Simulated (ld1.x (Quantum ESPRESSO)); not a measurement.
Scattering properties, ultrasoft potential for cobalt

- Element: Co (Z = 27)
- Generator: ld1.x (Quantum ESPRESSO) 7.5
- Type: ultrasoft
- Functional: PBE
- Relativity: fully relativistic
- Frozen core: [Ne] 3s2
- Valence charge: 15
- Reference configuration: 3p6 3d7 4s0 4p0 (charge +2)
- Partial waves: 4s (bound, empty): rcut 1.24, rcutus 1.64 bohr; 4s channel at -0.75 Ry: rcut 1.24, rcutus 1.64 bohr; 3p (bound): rcut 1.00, rcutus 1.36 bohr; 4p (bound, empty): rcut 1.00, rcutus 1.36 bohr; 3d (bound): rcut 1.24, rcutus 1.28 bohr; 3d channel at -0.6 Ry: rcut 1.24, rcutus 1.28 bohr
- Local potential: all-electron potential smoothed inside 1.32 bohr (lloc = -1)
- Core correction: Bessel-smoothed model core, default radius (core density twice the valence density)
- Augmentation charge: PSQ, radius 1.10 bohr

Open shells are filled in proportion to 2j + 1 (rel_dist='average').

The phase is arctan(r·u′/u) with u = r·R(r), unwrapped; energies in Ry, scanned from -8 to 5 Ry. A pole is an energy at which the radial function vanishes at the test radius. The pseudo phase is shifted by a multiple of π to meet the all-electron one at the reference energy, and phase errors are pseudo minus all-electron; the curves can meet again beyond the range given. Levels narrower than the energy grid can be missing from the lists of poles.

| channel | radius (bohr) | reference energy (Ry) | poles, all-electron | poles, pseudo | unbroken range about the reference energy with phases within 0.05 rad | phase error 1 Ry above the reference energy (rad) |
| --- | --- | --- | --- | --- | --- | --- |
| s | 1.80 | -1.54 | none | 4.52 | above -7.9 | -0.001 |
| p1/2 | 1.80 | -1.09 | -6.11 | -6.11 | the whole range | -0.002 |
| p3/2 | 1.80 | -1.08 | -5.96 | -5.96 | the whole range | -0.001 |
| d3/2 | 1.80 | -2.00 | -1.45 | -1.45 | the whole range | +0.000 |
| d5/2 | 1.80 | -1.98 | -1.43 | -1.43 | the whole range | +0.000 |

The ghost test of this file was not conclusive. Its overlap operator is not positive definite in a basis up to 400 Ry (lowest eigenvalue s -0.16), so the file is unfit for use: the generalised eigenproblem breaks down once the basis is large enough, and its test numbers describe a broken file.

Phases in the p1/2 channel:

```tsv
E (Ry)	all-electron	pseudo
-8.00	1.298	1.298
-7.52	1.262	1.261
-7.04	1.175	1.174
-6.56	0.418	0.417
-6.08	-1.589	-1.589
-5.60	-1.723	-1.724
-5.12	-1.775	-1.775
-4.64	-1.809	-1.809
-4.16	-1.839	-1.839
-3.68	-1.869	-1.870
-3.20	-1.903	-1.903
-2.72	-1.943	-1.943
-2.24	-1.992	-1.993
-1.76	-2.058	-2.058
-1.28	-2.148	-2.148
-0.80	-2.281	-2.281
-0.32	-2.490	-2.491
0.16	-2.825	-2.828
0.64	-3.291	-3.299
1.12	-3.742	-3.754
1.60	-4.053	-4.066
2.08	-4.247	-4.260
2.56	-4.372	-4.384
3.04	-4.457	-4.470
3.52	-4.518	-4.532
4.00	-4.565	-4.580
4.48	-4.603	-4.619
4.96	-4.633	-4.651
```

Time and hardware: the run behind this needed 1.3 s (wall time) on one thread (processor not recorded).
